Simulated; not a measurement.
The cluster Si₄N₄O₂. The state is a singlet with charge 0. Geometry PBE0-D4/def2-SVP, basis def2-TZVP.

```tsv
atom	x (Å)	y (Å)	z (Å)
Si1	-4.3146	0.0554	-0.3647
Si2	1.5452	0.0579	-0.1704
Si3	4.7625	0.2049	-0.3552
Si4	-1.4124	-0.2437	0.6560
N5	6.3271	0.2729	-0.4035
N6	-2.7453	0.0512	-0.3320
N7	3.0971	0.1366	-0.3163
N8	-0.0190	0.0474	-0.2691
O9	-1.4231	-0.6931	2.1177
O10	-5.8174	0.1106	-0.5625
```

| run | HOMO (eV) | LUMO (eV) |
| --- | --- | --- |
| A | -6.17 | -4.97 |
| B | -7.19 | -4.17 |
| C | -5.98 | -4.86 |
| D | -6.97 | -4.39 |
| E | -6.34 | -4.83 |

B3LYP takes the VWN-RPA correlation. Another isomer (singlet) lies 4.73 eV lower at PBE0-D4/def2-TZVP; other spin states weren't run for this one.

The runs used B3LYP, BLYP, PBE, PBE0, r2SCAN. Estimate which is which.

A PBE (0 % exact exchange); B PBE0 (25 % exact exchange); C BLYP (0 % exact exchange); D B3LYP (20 % exact exchange); E r2SCAN (0 % exact exchange). Exact exchange lowers occupied and raises empty levels; among semilocal functionals meta-GGAs tend to open the gap a little, and such runs are hard to tell apart. The gap grows from 1.13 eV (BLYP) to 3.02 eV (PBE0). The restricted singlet is unstable towards broken spin symmetry in Hartree–Fock (as tested in another run); at PBE-D4/def2-TZVP, PBE0-D4/def2-TZVP, BLYP-D4/def2-TZVP, B3LYP-D4/def2-TZVP and others this wasn't settled.

Time and hardware: 5 timed runs behind this (inputs of 10 atoms) took 4.3 to 14 s of wall time each (median 9 s), on 4 threads of Arm Neoverse V1. Among them: BLYP-D4/def2-TZVP single point, 4.3 s; PBE-D4/def2-TZVP single point, 5.5 s; B3LYP-D4/def2-TZVP single point, 9.5 s; PBE0-D4/def2-TZVP single point, 14 s. The times give a sense of scale, and aren't a controlled comparison. The hosts were shared with other jobs. The program was a development build.
